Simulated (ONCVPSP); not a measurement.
# Scattering properties, ONCV potential for uranium (U)

U (Z = 92), optimised norm-conserving Vanderbilt (ONCV), made with ONCVPSP 4.0.1 (PBE, scalar-relativistic). Core [Xe] 4f14 5d10, reference 5f3 6s2 6p6 6d1 7s1.5 (charge +0.5). Waves: 6s+7s: rc 2.60 bohr, ncon 3, nbas 8, qcut 4.4 1/bohr, 2 projectors; 6p: rc 2.10 bohr, ncon 4, nbas 8, qcut 4.6 1/bohr, 1 projector; 6d: rc 3.45 bohr, ncon 3, nbas 7, qcut 4.5 1/bohr, 2 projectors, debl 2.8 Ha; 5f: rc 1.90 bohr, ncon 4, nbas 9, qcut 8.6 1/bohr, 2 projectors, debl 1.8 Ha. Local part: polynomial inside 1.75 bohr (lpopt 5, dvloc0 0 Ha). Core correction: none.

The phase is arctan(r·R′/R) of the radial function R(r), unwrapped; energies in Ha, scanned from -3 to 5 Ha. A pole is an energy at which the radial function vanishes at the test radius. The pseudo phase is shifted by a multiple of π to meet the all-electron one at the reference energy, and phase errors are pseudo minus all-electron; the curves can meet again beyond the range given. Levels narrower than the energy grid can be missing from the lists of poles.

**Question.** For each channel, where are the poles, and over which energies does the pseudopotential scatter like the atom?

**Answer.**

| channel | radius (bohr) | reference energy (Ha) | poles, all-electron | poles, pseudo | unbroken range about the reference energy with phases within 0.05 rad | phase error 1 Ha above the reference energy (rad) |
| --- | --- | --- | --- | --- | --- | --- |
| s | 2.64 | -0.25 | -1.77, 2.11 | -1.77, 0.98, 2.28 | below 0.8 | -0.030 |
| p | 2.13 | -0.96 | 0.05 | -0.05, 1.89 | below 0.3 | -0.023 |
| d | 3.50 | -0.18 | 0.08, 2.16 | 0.08, 2.15, 4.67 | below 0.7 | -0.072 |
| f | 1.93 | -0.23 | 0.29 | 0.29 | the whole range | +0.000 |

Note: no bound ghost flagged; GHOST(+) flagged for s at 27.8 eV.

Phases in the f channel:

```
E (Ha)  all-electron  pseudo
 -2.98         1.293   1.293
 -2.54         1.259   1.259
 -2.10         1.210   1.210
 -1.66         1.127   1.127
 -1.22         0.955   0.955
 -0.78         0.394   0.394
 -0.34        -0.981  -0.981
  0.10        -1.476  -1.476
  0.54        -1.666  -1.666
  0.98        -1.807  -1.807
  1.42        -1.982  -1.982
  1.86        -2.312  -2.312
  2.30        -3.096  -3.093
  2.74        -3.936  -3.932
  3.18        -4.287  -4.283
  3.62        -4.445  -4.441
  4.06        -4.534  -4.530
  4.50        -4.592  -4.588
  4.94        -4.636  -4.630
```

The phases are scanned on a grid, which can step over a narrow ghost, so a range of agreement may be shorter than given.

The ONCVPSP run behind this took 7 s on one thread (processor not recorded).
